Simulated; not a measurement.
## Which is lower?

The two ends of one reaction step of CH₇BBrN, singlet (PBE0-D4/def2-TZVP).

A:

B1  (-0.737, 1.002, 0.490)
N2  (0.398, -0.140, 0.472)
C3  (0.366, -1.047, -0.690)
H4  (-0.653, 1.553, 1.556)
H5  (-1.789, 0.467, 0.257)
H6  (1.300, 0.330, 0.515)
Br7  (-0.223, 2.283, -0.999)
H8  (0.302, -0.675, 1.332)
H9  (0.458, -0.442, -1.590)
H10  (1.176, -1.776, -0.640)
H11  (-0.597, -1.554, -0.702)
(Å)

B:

B1  (-1.224, 0.485, 0.731)
N2  (-0.076, -0.276, 0.545)
C3  (0.221, -1.135, -0.584)
H4  (-1.344, 1.095, 1.753)
H5  (-2.038, 0.522, -0.144)
H6  (0.985, 1.452, -0.186)
Br7  (2.006, 2.285, -0.759)
H8  (0.591, -0.350, 1.299)
H9  (-0.542, -0.991, -1.348)
H10  (1.196, -0.898, -1.018)
H11  (0.224, -2.188, -0.289)
(Å)

Basis: def2-TZVPP; cores frozen in the correlated methods. Filled d shells of the heavier atoms are correlated. The def2 sets are not built for correlating such inner shells, so the correlated values are less sure here. B3LYP uses VWN-RPA correlation.

Task: Which structure is lower at CCSD(T), and by how much? (To be estimated.)

Result: By the calculation: A, by 0.752 eV (electronic energy, against the other). By their contacts, A is CH₇BBrN ([CH3][NH2][BH2][Br]) and B is a complex of CH₆BN ([BH2][NH][CH3]) + HBr.

All methods give the same order:

| method | E(B) − E(A) (eV) |
| --- | --- |
| SPW92 | 0.908 |
| PBE-D4 | 0.720 |
| BLYP-D4 | 0.515 |
| r2SCAN-D4 | 0.757 |
| B97M-V | 0.675 |
| PBE0-D4 | 0.815 |
| B3LYP-D4 | 0.605 |
| r2SCAN0-D4 | 0.829 |
| BHLYP-D4 | 0.695 |
| CAM-B3LYP-D4 | 0.646 |
| wB97X-V | 0.768 |
| wB97M-V | 0.745 |
| B2PLYP | 0.646 |
| PBE-QIDH | 0.877 |
| RPA on PBE | 0.696 |
| HF | 0.571 |
| MP2 | 0.824 |
| CCSD | 0.738 |
| CCSD(T) | 0.752 |

T1 diagnostic: at most 0.010.

Labels in which every atom is bracketed show which atoms are joined, not bond orders.

For scale, one of the runs: CCSD(T)/def2-TZVPP, 239 basis functions, launched by `dft run in.yaml --threads 8 --pin off --events-out ev --progress --plain --max-ram 19148MiB`. The run took 98 s on 8 CPU threads of an Arm Neoverse V1 (shared host), with 4.8 GiB of host memory at its peak.
